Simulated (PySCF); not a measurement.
Si(F)(Me)3 (C3H9FSi), SMILES C[Si](C)(C)F. Atoms are numbered in the order given.

```xyz
14

C     -1.5494     0.8946    -0.5282
Si     0.0000     0.0000     0.0226
C      1.5494     0.8946    -0.5282
C      0.0000    -1.7891    -0.5282
F      0.0000     0.0000     1.6672
H     -1.6122     0.9308    -1.6286
H     -2.4537     0.3875    -0.1547
H     -1.5625     1.9312    -0.1547
H      2.4537     0.3875    -0.1547
H      1.6122     0.9308    -1.6286
H      1.5625     1.9312    -0.1547
H      0.0000    -1.8616    -1.6286
H     -0.8912    -2.3188    -0.1547
H      0.8912    -2.3188    -0.1547
```
Charge 0, spin multiplicity 1.

Geometry: B3LYP-D3(BJ)/def2-SVP.

All values below come from M06-2X/def2-TZVP (PySCF).

ESP charges are fitted to the potential on shells at 1.4 to 2.0 van der Waals radii. Atomic charges (e):

```json
[
 {"atom": "C1", "meta-Löwdin": "…", "IAO": "-0.76", "ESP fit": "-0.87", "Löwdin": "-0.44", "Mulliken": "-0.58"},
 {"atom": "Si2", "meta-Löwdin": "…", "IAO": "1.43", "ESP fit": "1.24", "Löwdin": "0.15", "Mulliken": "0.70"},
 {"atom": "C3", "meta-Löwdin": "…", "IAO": "-0.76", "ESP fit": "-0.87", "Löwdin": "-0.44", "Mulliken": "-0.58"},
 {"atom": "C4", "meta-Löwdin": "…", "IAO": "-0.76", "ESP fit": "-0.90", "Löwdin": "-0.44", "Mulliken": "-0.58"},
 {"atom": "F5", "meta-Löwdin": "…", "IAO": "-0.56", "ESP fit": "-0.42", "Löwdin": "-0.03", "Mulliken": "-0.37"},
 {"atom": "H6", "meta-Löwdin": "…", "IAO": "0.15", "ESP fit": "0.19", "Löwdin": "0.13", "Mulliken": "0.15"},
 {"atom": "H7", "meta-Löwdin": "…", "IAO": "0.16", "ESP fit": "0.20", "Löwdin": "0.13", "Mulliken": "0.16"},
 {"atom": "H8", "meta-Löwdin": "…", "IAO": "0.16", "ESP fit": "0.20", "Löwdin": "0.13", "Mulliken": "0.16"},
 {"atom": "H9", "meta-Löwdin": "…", "IAO": "0.16", "ESP fit": "0.20", "Löwdin": "0.13", "Mulliken": "0.16"},
 {"atom": "H10", "meta-Löwdin": "…", "IAO": "0.15", "ESP fit": "0.19", "Löwdin": "0.13", "Mulliken": "0.15"},
 {"atom": "H11", "meta-Löwdin": "…", "IAO": "0.16", "ESP fit": "0.20", "Löwdin": "0.13", "Mulliken": "0.16"},
 {"atom": "H12", "meta-Löwdin": "…", "IAO": "0.15", "ESP fit": "0.20", "Löwdin": "0.13", "Mulliken": "0.15"},
 {"atom": "H13", "meta-Löwdin": "…", "IAO": "0.16", "ESP fit": "0.21", "Löwdin": "0.13", "Mulliken": "0.16"},
 {"atom": "H14", "meta-Löwdin": "…", "IAO": "0.16", "ESP fit": "0.21", "Löwdin": "0.13", "Mulliken": "0.16"}
]
```

Question: Some entries are withheld; supply them. (Estimate from the structure and the level; the computed values follow.)

Answer: 
- C1, meta-Löwdin: -0.62
- Si2, meta-Löwdin: 1.25
- C3, meta-Löwdin: -0.62
- C4, meta-Löwdin: -0.62
- F5, meta-Löwdin: -0.53
- H6, meta-Löwdin: 0.13
- H7, meta-Löwdin: 0.13
- H8, meta-Löwdin: 0.13
- H9, meta-Löwdin: 0.13
- H10, meta-Löwdin: 0.13
- H11, meta-Löwdin: 0.13
- H12, meta-Löwdin: 0.13
- H13, meta-Löwdin: 0.13
- H14, meta-Löwdin: 0.13

Computed Mayer and Wiberg (Löwdin basis) orders of the bonds:
| bond | Mayer | Wiberg |
|---|---|---|
| C1–Si2 | 0.98 | 1.17 |
| Si2–C3 | 0.98 | 1.17 |
| Si2–C4 | 0.98 | 1.17 |
| Si2–F5 | 1.01 | 1.59 |
| C1–H6 | 0.94 | 0.90 |
| C1–H7 | 0.95 | 0.90 |
| C1–H8 | 0.95 | 0.90 |
| C3–H9 | 0.95 | 0.90 |
| C3–H10 | 0.94 | 0.90 |
| C3–H11 | 0.95 | 0.90 |
| C4–H12 | 0.94 | 0.90 |
| C4–H13 | 0.95 | 0.90 |
| C4–H14 | 0.95 | 0.90 |
